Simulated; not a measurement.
Program: an electronic-structure code.

input.yaml

```yaml
crystal:
  periodic: [false, false, false]
  atoms:
    - { symbol: F, position_ang: [-1.852866, -0.343186, 1.274939] }
    - { symbol: Sn, position_ang: [-0.449677, 0.983077, 1.415428] }
    - { symbol: Cl, position_ang: [1.260737, -0.252373, 2.415427] }
    - { symbol: S, position_ang: [0.152794, 1.569883, -0.797553] }
    - { symbol: Sn, position_ang: [0.443362, -0.741934, -1.561207] }
    - { symbol: H, position_ang: [-0.996792, 2.23764, 2.443138] }
    - { symbol: H, position_ang: [0.864064, -0.512881, -3.205326] }
    - { symbol: H, position_ang: [1.71377, -1.429169, -0.640927] }
    - { symbol: H, position_ang: [-1.046893, -1.557357, -1.36102] }
basis:
  gaussian: { orbitals: def2-SVP }
hamiltonian:
  xc: lda
neb:
  order_check: false
  images: 0
  f_tol: 0.05
  max_iterations: 8
  spring: { min: 2.0, max: 10.0 }
  final_atoms:
    - { symbol: F, position_ang: [-1.69474455, -1.23135171, 1.96866602] }
    - { symbol: Sn, position_ang: [-0.76449814, 0.28800961, 1.20229486] }
    - { symbol: Cl, position_ang: [1.40667036, 0.12304751, 2.14085145] }
    - { symbol: S, position_ang: [2.15254131, 0.30924074, -1.45680114] }
    - { symbol: Sn, position_ang: [-0.18738098, -0.22659888, -1.45029858] }
    - { symbol: H, position_ang: [-1.4995103, 1.64709308, 1.96516972] }
    - { symbol: H, position_ang: [-0.50750884, -1.88652781, -1.76235267] }
    - { symbol: H, position_ang: [2.20011199, 0.11968527, -0.0880151] }
    - { symbol: H, position_ang: [-1.01718185, 0.81110218, -2.53661555] }
  initial_path:
    images:
      - { positions_ang: [[-1.852866, -0.343186, 1.274939], [-0.449677, 0.983077, 1.415428], [1.260737, -0.252373, 2.415427], [0.152794, 1.569883, -0.797553], [0.443362, -0.741934, -1.561207], [-0.996792, 2.23764, 2.443138], [0.864064, -0.512881, -3.205326], [1.71377, -1.429169, -0.640927], [-1.046893, -1.557357, -1.36102]] }
      - { positions_ang: [[-1.9255917, -0.32149536, 1.26849199], [-0.44884552, 0.90448466, 1.42225268], [1.20703048, -0.36599697, 2.45662067], [0.26198622, 1.49576007, -0.77952784], [0.43377866, -0.8156363, -1.53690181], [-0.90596661, 2.23174112, 2.41783002], [0.89983785, -0.68954522, -3.18054025], [1.66434461, -0.91611639, -0.74709604], [-1.09807499, -1.5694956, -1.33823043]] }
      - { positions_ang: [[-1.9983174, -0.29980472, 1.26204499], [-0.44801404, 0.82589232, 1.42907737], [1.15332396, -0.47962094, 2.49781434], [0.37117844, 1.42163713, -0.76150268], [0.42419532, -0.88933859, -1.51259661], [-0.81514123, 2.22584223, 2.39252204], [0.9356117, -0.86620944, -3.1557545], [1.61491923, -0.40306379, -0.85326508], [-1.14925698, -1.5816342, -1.31544085]] }
      - { positions_ang: [[-2.0710431, -0.27811409, 1.25559798], [-0.44718256, 0.74729998, 1.43590205], [1.09961744, -0.59324491, 2.53900801], [0.48037066, 1.3475142, -0.74347752], [0.41461198, -0.96304089, -1.48829142], [-0.72431584, 2.21994335, 2.36721405], [0.97138555, -1.04287366, -3.13096875], [1.56549384, 0.10998882, -0.95943412], [-1.20043897, -1.5937728, -1.29265128]] }
      - { positions_ang: [[-1.94561025, -0.59585996, 1.49328732], [-0.55295442, 0.59420319, 1.35803299], [1.20196841, -0.35448077, 2.40628915], [1.03776088, 1.00142304, -0.98125206], [0.21394766, -0.71756022, -1.47562714], [-0.98271399, 2.02899326, 2.23319928], [0.47842075, -1.32409171, -2.67476339], [1.77703322, 0.11322097, -0.66896111], [-1.13935326, -0.79214781, -1.70730604]] }
      - { positions_ang: [[-1.8201774, -0.91360583, 1.73097667], [-0.65872628, 0.4411064, 1.28016392], [1.30431939, -0.11571663, 2.2735703], [1.59515109, 0.65533189, -1.2190266], [0.01328334, -0.47207955, -1.46296286], [-1.24111214, 1.83804317, 2.0991845], [-0.01454404, -1.60530976, -2.21855803], [1.9885726, 0.11645312, -0.37848811], [-1.07826756, 0.00947719, -2.1219608]] }
      - { positions_ang: [[-1.69474455, -1.23135171, 1.96866602], [-0.76449814, 0.28800961, 1.20229486], [1.40667036, 0.12304751, 2.14085145], [2.15254131, 0.30924074, -1.45680114], [-0.18738098, -0.22659888, -1.45029858], [-1.4995103, 1.64709308, 1.96516972], [-0.50750884, -1.88652781, -1.76235267], [2.20011199, 0.11968527, -0.0880151], [-1.01718185, 0.81110218, -2.53661555]] }
```

Launched with:

```bash
$ dft run input.yaml --threads 2 --pin off --max-ram 3072MiB --backend cpu --events-out ev --progress --plain --runs-dir out
```

Problem. Does this input run?

Solution. The input was rejected before any iteration.

```
Error: 2 input errors — fix all and re-run
  1. invalid value for `neb.images`: must be ≥ 1; got 0
  2. invalid value for `neb.initial_path`: its number of entries is 7 where neb.images is 0 — a listed band holds both endpoints and every movable image in path order, neb.images + 2 = 2 entries, and is never re-spaced: set neb.images to 5, or list 2 entries
```

Cost: the LDA/def2-SVP path search behind this (9 atoms in its input) lasted 0.03 s of wall time on 2 threads of Intel Xeon Platinum 8259CL (Skylake/Cascade Lake). The host was shared, and the program was a development build.
